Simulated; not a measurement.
The multiplicity was assumed; other spin states weren't computed. def2 core potentials replace the inner electrons of Mo.

B3LYP has the VWN-RPA correlation part, as in Gaussian. 

Cartesian coordinates (Å):
```xyz
18

Mo     0.0004    -0.0019     1.0404
Mo    -0.0008     0.0015    -1.0405
O      2.0855    -0.0040     1.1124
O      2.0843    -0.0003    -1.1147
C      2.6947    -0.0026    -0.0015
H      3.7995    -0.0031    -0.0021
O      0.0027     2.0830     1.1171
O      0.0014     2.0867    -1.1101
C      0.0028     2.6946     0.0045
H      0.0039     3.7994     0.0063
O     -2.0846     0.0004     1.1147
O     -2.0859     0.0041    -1.1124
C     -2.6950     0.0030     0.0015
H     -3.7998     0.0045     0.0021
O     -0.0014    -2.0871     1.1101
O     -0.0027    -2.0834    -1.1171
C     -0.0023    -2.6950    -0.0045
H     -0.0025    -3.7998    -0.0063
```
Charge 0, spin multiplicity 1.

Predict the HOMO, dipole moment, vertical ionisation energy (Delta-SCF), LUMO and total energy from B3LYP-D3(BJ)/def2-TZVP // r2SCAN-D4/def2-SVP run with an electronic-structure code.


* **HOMO**: -5.41 eV
* **dipole moment**: 0.000 e·Å
* **vertical ionisation energy (Delta-SCF)**: 7.18 eV
* **LUMO**: -1.91 eV
* **total energy**: -893.7941 Ha
